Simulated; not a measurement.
Reactions of CH$_{6}$FNSSi (`CN[SiH](F)S`).

Calculated with an electronic-structure code (gas phase, PBE0-D4/def2-TZVP geometries, no zero-point term in ΔE). CBS: MP2 limit from def2 TZ/QZ plus the TZ coupled-cluster correction, frozen cores. This one scheme is used for every species, atoms too. For atomizations the MP2-based limit and the directly extrapolated one differ by several kJ/mol either way, and by 10 to 25 for some Ge, Se and Sn compounds, so smaller differences from it don't rank the levels. DFT in def2-TZVPP. No spin–orbit coupling; open shells (•) take unrestricted orbitals. Spin–orbit coupling would lower the free atoms: a little for C, F, S, Si. Elements past krypton have def2 core potentials. For Br, Ga, Ge, I outer-core shells are correlated without core-valence functions, so the limit isn't a true one: a few kJ/mol of doubt a bond, and 10 to 20 or more in all where bonds break to atoms. Scalar relativity is left out up to krypton. One conformer a species, not always the lowest. Close contacts that the SMILES don't draw, and that count in the energies: Ga···S 2.65 Å in `F[SiH](S)[O][GaH2]`.

| reaction | B2PLYP (kJ/mol) |
| --- | --- |
| `CN[SiH](F)S` + `[F][GeH]([Cl])[I]` → `F[SiH](S)I` + `C[NH][GeH]([F])[Cl]` | 43 |
| `CN[SiH](F)S` + `[CH3][Al]([F])[F]` → `C[SiH](F)S` + `C[NH][Al]([F])[F]` | -21 |
| `CN[SiH](F)S` → C• + F• + 6 H• + N• + S• + Si• | 3932 |
| `CN[SiH](F)S` + `[OH][GaH2]` → `F[SiH](S)[O][GaH2]` + CH₃NH₂ | -69 |
| `CN[SiH](F)S` + CH₄ → `CN[SiH](C)S` + H–F | 163 |
| `CN[SiH](F)S` → `NC(F)([SiH3])S` | 377 |
| `CN[SiH](F)S` + `O[Si](Cl)(Cl)Cl` → `O[SiH](F)S` + `CN[Si](Cl)(Cl)Cl` | -11 |
| `CN[SiH](F)S` + CH₃SH → `CS[SiH](F)S` + CH₃NH₂ | 8 |
| `CN[SiH](F)S` → `C[NH]`• + `F[SiH]S`• | 433 |
| `CN[SiH](F)S` + HBr → `CN[SiH](F)Br` + H₂S | -41 |

Problem. Give the CCSD(T)/CBS values in the same order. (Best estimate.)

Solution. Computed: 38, -19, 3989, -74, 152, 380, -11, 5, 459, -42 kJ/mol.

Largest T1 diagnostic: 0.015, for `[OH][GaH2]`.

Wall times of runs on species here (2 to 14 atoms): PBE0-D4/def2-TZVPP single point (24 runs), 0.15 to 6 s each on 2 to 8 threads; PBE0-D4/def2-TZVP vibrational analysis (23 runs), 1.2 s to 4.4 min each on 2 to 8 threads, plus one NVIDIA H100 GPU for one of the runs. They ran on various AMD EPYC, Arm Neoverse and Intel Xeon processors (where recorded). Some hosts and some GPUs were shared with other jobs. The program was a development build.
